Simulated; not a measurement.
The numbers below are computed, except where a source is named.
Q: Species: Cf88+. Configuration: [Ne]. Level of theory: non-relativistic Kohn-Sham, PBE, spin-polarised, spherical densities, point nucleus; relativity is left out, which matters for an element this heavy (a radial shooting solver on a logarithmic mesh with Libxc functionals). Some entries of the table are withheld. Estimate them.

orbital,occ.,eigenvalue (eV),r(max) (bohr)
1s,2,(1),(2)
2s,2,(3),0.05488
2p,6,(4),0.04239

A: 
(1) 1s eigenvalue (eV): -123663.1
(2) 1s r(max) (bohr): 0.01024
(3) 2s eigenvalue (eV): -28684.02
(4) 2p eigenvalue (eV): -28206.70

The calculation behind this took 0.06 s on one thread (processor not recorded).
